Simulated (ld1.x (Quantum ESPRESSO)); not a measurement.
## Building the ultrasoft potential for titanium (PBE, fully relativistic).

```json
{
 "Element": "titanium (Ti)",
 "Generator": "ld1.x (Quantum ESPRESSO) 7.5",
 "Type": "ultrasoft",
 "Functional": "PBE",
 "Relativity": "fully relativistic",
 "Frozen core": "[Ar]",
 "Valence charge": "4",
 "Reference configuration": "3d2 4s2 4p0",
 "Partial waves": "4s (bound): rcut 2.50, rcutus 2.75 bohr; 4s channel at 2.6 Ry: rcut 2.50, rcutus 2.75 bohr; 4p (bound, empty): rcut 4.10, rcutus 4.50 bohr; 4p channel at 0.7 Ry: rcut 4.10, rcutus 4.50 bohr; 3d (bound): rcut 1.80, rcutus 1.90 bohr; 3d channel at 0.7 Ry: rcut 1.80, rcutus 1.90 bohr",
 "Local potential": "all-electron potential smoothed inside 1.85 bohr (lloc = -1)",
 "Core correction": "Bessel-smoothed model core, default radius (core density twice the valence density)",
 "Augmentation charge": "PSQ, radius 1.95 bohr"
}
```

Open shells are filled in proportion to 2j + 1 (rel_dist='average').

All-electron outer shells of the reference configuration (PBE, scalar-relativistic, ld1.x):

```tsv
shell	level (eV)	outermost node (bohr)	outermost maximum (bohr)
3s	-62.63	0.40	0.87
3p	-38.86	0.37	0.90
4s	-4.47	1.24	2.92
3d	-4.26	–	0.98
4p	-1.47	1.39	3.80
```

Q: Is the overlap operator S = 1 + Σ q|β⟩⟨β| positive definite (Bessel basis up to 400 Ry)?

A: No: its lowest eigenvalue is -0.728, in the p1/2 channel, so the generalised eigenproblem breaks down once the basis is large enough.

Its largest configuration-test error is -11 meV (3d2 4s0 4p0). Test run stopped at test 3 of 7 (negative rho).

The ghost test of this file was not conclusive. Its overlap operator is not positive definite in a basis up to 400 Ry (lowest eigenvalue p1/2 -0.73), so the file is unfit for use: the generalised eigenproblem breaks down once the basis is large enough, and its test numbers describe a broken file.

Cost: the run behind this took 1.8 s (wall time) on one thread (processor not recorded).
